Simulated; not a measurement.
All-electron atom: C V in [He].

All-electron calculation, scalar-relativistic Kohn-Sham, PBE, spin-polarised, spherical densities, point nucleus. Program: a radial shooting solver on a logarithmic mesh with Libxc functionals.

Energy parts (hartree):
total: -32.35915
kinetic: 32.34217
electron-nucleus: -68.23385
Hartree: 7.03431
exchange-correlation: -3.50179

Orbitals (lengths in bohr, moments of r in powers of bohr):
orbital,occ.,eigenvalue (hartree),<r>
1s,2,-13.14637,0.2680

The highest occupied level is 1s at -357.73 eV. For comparison, the ionisation energy in NIST's Atomic Spectra Database is 392.09 eV (theoretical). In exact Kohn-Sham theory the highest level is minus the ionisation energy, but local and semilocal functionals leave it too shallow, through self-interaction and a potential that decays too fast; potentials with the right tail come closer. The density falls to 0.001 e/bohr^3 at r = 1.06 bohr.

The run behind this took 0.07 s (wall time) on one thread (processor not recorded).
